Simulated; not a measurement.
Cf4+, 94 electrons, occupied as [Rn] 5f8 (the NIST ground configuration).

Calculated with a radial shooting solver on a logarithmic mesh with Libxc functionals: Dirac Kohn-Sham, PBE, spin-unpolarised, spherical densities, finite nucleus; open shells are shared between the two j in proportion to 2j + 1; Fermi nuclear charge, rms radius 5.84 fm (estimated from 0.836 A^(1/3) + 0.57 fm).

Energy parts (hartree):
part                       energy
total                 -33072.4425
kinetic                41979.2347
electron-nucleus      -86578.8505
Hartree                12064.7919
exchange-correlation    -537.6186

Orbitals (lengths in bohr, moments of r in powers of bohr; <r^-3> diverges for s and p1/2):
1s1/2: occ. 2; eigenvalue (hartree) -4966.808; <r^2> 0.0002182; <r> 0.01240; <r^4> 1.392e-07; small-component weight 1.48e-01
2s1/2: occ. 2; eigenvalue (hartree) -952.0235; <r^2> 0.003177; <r> 0.05117; <r^4> 0.00001824; small-component weight 3.53e-02
2p1/2: occ. 2; eigenvalue (hartree) -921.4002; <r^2> 0.002152; <r> 0.04100; <r^4> 0.00001018; small-component weight 3.55e-02
2p3/2: occ. 4; eigenvalue (hartree) -727.8903; <r^2> 0.003309; <r> 0.05209; <r^-3> 44570; <r^4> 0.00002157; small-component weight 2.92e-02
3s1/2: occ. 2; eigenvalue (hartree) -246.3867; <r^2> 0.02061; <r> 0.1336; <r^4> 0.0006474; small-component weight 1.22e-02
3p1/2: occ. 2; eigenvalue (hartree) -232.1046; <r^2> 0.01836; <r> 0.1250; <r^4> 0.0005409; small-component weight 1.22e-02
3p3/2: occ. 4; eigenvalue (hartree) -186.7829; <r^2> 0.02440; <r> 0.1448; <r^-3> 11370; <r^4> 0.0009324; small-component weight 1.03e-02
3d3/2: occ. 4; eigenvalue (hartree) -164.1741; <r^2> 0.01816; <r> 0.1244; <r^-3> 2036; <r^4> 0.0005801; small-component weight 1.02e-02
3d5/2: occ. 6; eigenvalue (hartree) -155.3319; <r^2> 0.01974; <r> 0.1301; <r^-3> 1506; <r^4> 0.0006749; small-component weight 9.79e-03
4s1/2: occ. 2; eigenvalue (hartree) -66.28807; <r^2> 0.09428; <r> 0.2887; <r^4> 0.01272; small-component weight 4.55e-03
4p1/2: occ. 2; eigenvalue (hartree) -59.66389; <r^2> 0.09316; <r> 0.2858; <r^4> 0.01271; small-component weight 4.45e-03
4p3/2: occ. 4; eigenvalue (hartree) -47.47418; <r^2> 0.1192; <r> 0.3239; <r^-3> 3108; <r^4> 0.02064; small-component weight 3.73e-03
4d3/2: occ. 4; eigenvalue (hartree) -36.96266; <r^2> 0.1166; <r> 0.3182; <r^-3> 529.8; <r^4> 0.02085; small-component weight 3.52e-03
4d5/2: occ. 6; eigenvalue (hartree) -34.77449; <r^2> 0.1246; <r> 0.3292; <r^-3> 380.4; <r^4> 0.02373; small-component weight 3.35e-03
4f5/2: occ. 6; eigenvalue (hartree) -20.92869; <r^2> 0.1141; <r> 0.3131; <r^-3> 97.62; <r^4> 0.02272; small-component weight 3.01e-03
4f7/2: occ. 8; eigenvalue (hartree) -20.32889; <r^2> 0.1179; <r> 0.3184; <r^-3> 90.55; <r^4> 0.02416; small-component weight 2.94e-03
5s1/2: occ. 2; eigenvalue (hartree) -16.42010; <r^2> 0.3891; <r> 0.5898; <r^4> 0.2114; small-component weight 1.56e-03
5p1/2: occ. 2; eigenvalue (hartree) -13.71348; <r^2> 0.4158; <r> 0.6084; <r^4> 0.2455; small-component weight 1.46e-03
5p3/2: occ. 4; eigenvalue (hartree) -10.60872; <r^2> 0.5316; <r> 0.6882; <r^-3> 788.0; <r^4> 0.4019; small-component weight 1.19e-03
5d3/2: occ. 4; eigenvalue (hartree) -6.62695; <r^2> 0.6462; <r> 0.7546; <r^-3> 114.8; <r^4> 0.6244; small-component weight 9.81e-04
5d5/2: occ. 6; eigenvalue (hartree) -6.16214; <r^2> 0.6934; <r> 0.7817; <r^-3> 81.03; <r^4> 0.7204; small-component weight 9.23e-04
5f5/2: occ. 3.42857; eigenvalue (hartree) -1.82345; <r^2> 1.362; <r> 1.070; <r^-3> 11.61; <r^4> 3.474; small-component weight 5.14e-04
5f7/2: occ. 4.57143; eigenvalue (hartree) -1.75539; <r^2> 1.431; <r> 1.095; <r^-3> 10.52; <r^4> 3.850; small-component weight 4.92e-04
6s1/2: occ. 2; eigenvalue (hartree) -3.65244; <r^2> 1.808; <r> 1.274; <r^4> 4.631; small-component weight 3.97e-04
6p1/2: occ. 2; eigenvalue (hartree) -2.81825; <r^2> 2.185; <r> 1.397; <r^4> 6.915; small-component weight 3.28e-04
6p3/2: occ. 4; eigenvalue (hartree) -2.27285; <r^2> 2.907; <r> 1.613; <r^-3> 133.1; <r^4> 12.23; small-component weight 2.47e-04
6d3/2: occ. 0; eigenvalue (hartree) -1.30650; <r^2> 5.017; <r> 2.110; <r^-3> 12.55; <r^4> 37.96; small-component weight 1.40e-04
6d5/2: occ. 0; eigenvalue (hartree) -1.25628; <r^2> 5.390; <r> 2.188; <r^-3> 8.773; <r^4> 43.60; small-component weight 1.31e-04
7s1/2: occ. 0; eigenvalue (hartree) -1.22209; <r^2> 8.626; <r> 2.793; <r^4> 102.1; small-component weight 9.27e-05
7p1/2: occ. 0; eigenvalue (hartree) -0.99860; <r^2> 10.89; <r> 3.136; <r^4> 163.4; small-component weight 7.60e-05
7p3/2: occ. 0; eigenvalue (hartree) -0.88476; <r^2> 13.42; <r> 3.480; <r^-3> 29.91; <r^4> 246.9; small-component weight 6.52e-05

The highest occupied level is 5f7/2 at -47.766 eV. For comparison, the ionisation energy in NIST's Atomic Spectra Database is 52 eV (theoretical). In exact Kohn-Sham theory the highest level is minus the ionisation energy, but local and semilocal functionals leave it too shallow, through self-interaction and a potential that decays too fast; potentials with the right tail come closer. The electron density at the nucleus is 1.028e+07 e/bohr^3. Summed over all electrons, <r^2> = 45.39 bohr^2, which gives a Langevin (diamagnetic) susceptibility term of -36 x 10^-6 cm^3/mol. The density falls to 0.001 e/bohr^3 at r = 3.24 bohr.

Beside tabulated values, note that spin-unpolarised runs miss the spin-polarisation part of the exchange energy of open shells.

The calculation behind this took 0.29 s of wall time on one thread (processor not recorded).
